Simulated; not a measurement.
Tuning the range parameter of LC-ωPBE so that −HOMO meets the ionisation energy; basis def2-SVP. System: (ClGaNMe)3 ring (C3H9Cl3Ga3N3). The state is a singlet with charge 0. Geometry: PBE-D4/def2-SVP. The ionised state is a doublet.

Geometry of the singlet:

```tsv
atom	x (Å)	y (Å)	z (Å)
Ga1	-1.032	1.006	1.125
Cl2	-2.336	2.216	2.358
N3	-1.336	-0.806	1.003
C4	-2.392	-1.447	1.801
Ga5	-0.296	-1.798	-0.150
Cl6	-0.743	-3.897	-0.437
N7	1.057	-1.023	-1.131
C8	1.896	-1.835	-2.024
Ga9	1.326	0.793	-0.978
Cl10	2.810	1.751	-2.228
N11	0.307	1.823	0.159
C12	0.552	3.266	0.288
H13	-2.007	-1.838	2.769
H14	-3.206	-0.731	2.038
H15	-2.844	-2.303	1.259
H16	1.322	-2.678	-2.462
H17	2.294	-1.227	-2.862
H18	2.770	-2.274	-1.494
H19	-0.384	3.814	0.524
H20	0.961	3.690	-0.653
H21	1.281	3.499	1.096
```

| ω (1/bohr) | HOMO (eV) | LUMO (eV) | vertical IE (eV) | HOMO + IE (eV) |
| --- | --- | --- | --- | --- |
| 0.1 | -7.25 | -0.91 | 8.16 | 0.92 |
| 0.15 | -7.85 | -0.40 | 8.34 | 0.49 |
| 0.2 | -8.37 | 0.00 | 8.55 | 0.18 |
| 0.3 | -9.20 | 0.57 | 8.90 | -0.30 |

Where does the tuning condition hold?

Near ω = 0.24 bohr⁻¹, by linear interpolation.

Time and hardware: 8 timed runs behind this (inputs of 21 atoms) needed 10 to 15 s of wall time each (median 11 s), on one NVIDIA H100 GPU, with 2 threads of AMD EPYC 7R13. The hosts and some GPUs were shared, and the program was a development build.
